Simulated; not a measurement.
The gradient vanishes at this geometry of NbH4 (point group Cs).

```xyz
5

Nb    -0.0642     0.0642    -0.6629
H      1.3926    -0.1157     0.2499
H      0.3787     1.5958     0.0816
H     -1.5958    -0.3787     0.0816
H      0.1157    -1.3926     0.2499
```
Charge 0, spin multiplicity 2.

Q: Is this stationary point a minimum or a saddle point for PBE/def2-TZVP with def2 ECPs, unrestricted? Give the evidence from the Hessian.

A: First-order saddle, 129i cm⁻¹. Modes (cm⁻¹): 129i, 355, 723, 753, 867, 1759 (the lowest ones). The lowest imaginary mode moves mainly H2, H5, H4, H3. Stepping along it and relaxing lowers the energy by 49.9 kJ/mol: the bonds are kept, in a shape that is tetrahedral (that point against this one: sorted bond angles differing by up to 43°), and the point group is then D2d (minimum). At the final point <S²> = 0.76. Spin–orbit coupling is left out, which matters for heavy atoms. The multiplicity was held at 2; other spin states were not compared, and one may lie lower.
